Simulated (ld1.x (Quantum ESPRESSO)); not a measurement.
# Lr (Z = 103): one change to a TM semilocal potential, before and after

ld1.x (Quantum ESPRESSO) 7.5 input, shortened:

```
&input
   title='Lr', zed=103., rel=1, dft='PBESOL', iswitch=3,
   config='[Rn] 5f14 6d1 7s1.5 7p0.5'
 /
 &inputp
   pseudotype=1, tm=.true., lloc=0,
   nlcc=.true., new_core_ps=.true., rcore=1.65
 /
3
7P  2  1   0.50   0.00  3.20  3.20  0.0
6D  3  2   1.00   0.00  2.35  2.35  0.0
7S  1  0   1.50   0.00  2.80  2.80  0.0
 &test
   configts(1)='6d1 7s1.5 7p0.5'
 /
```

Change: wave 7s (bound): rc 2.80 bohr becomes 7s (bound): rc 4.24 bohr.

Cutoffs: the cutoffs (Ry, on a coarse ladder) from which the occupation-weighted sum of valence levels, in a spherical-Bessel basis at the reference potential, stays within 10 and 1 mRy of its value at 400 Ry; they do not see the model core or the augmentation charge, which bear on the density cutoff. Errors are all-electron minus pseudo energies relative to the spin-unpolarised reference configuration.

Q: How do hardness, ghosts and transferability respond?

A: The potential gets neither clearly harder nor softer (12 Ry and 18 Ry → 12 Ry and 18 Ry); of the 7 tests that both files solve, the error grows in 3 and shrinks in 4 by more than 15 % and 0.3 meV (median size 26.7 → 7.1 meV); neither file shows a bound ghost. A semilocal file is local in each channel, so a ghost entry of none says nothing of the separable form that plane-wave codes build from it.

| quantity | base | changed |
| --- | --- | --- |
| cutoff, loose | 12 Ry | 12 Ry |
| cutoff, tight | 18 Ry | 18 Ry |
| bound ghosts | none | none |
| error for 6d1 7s2 7p0, meV [ΔE -2.12 eV] | -1.2 | -4.8 |
| error for 6d1 7s1 7p0, meV [ΔE 5.90 eV] | -7.6 | -5.8 |
| error for 6d1 7s0 7p0, meV [ΔE 20.06 eV] | -74 | -151 |
| error for 6d1 7s0 7p2, meV [ΔE 6.84 eV] | -32 | -103 |
| error for 6d2 7s0 7p0, meV [ΔE 9.57 eV] | -48 | -7.4 |
| error for 6d1.5 7s1.5 7p0, meV [ΔE -0.16 eV] | -11 | -7.1 |
| error for 6d2 7s1 7p0, meV [ΔE 1.80 eV] | -27 | -7.0 |

Two timed runs behind this needed 1.7 s of wall time each, on one thread (processor not recorded).
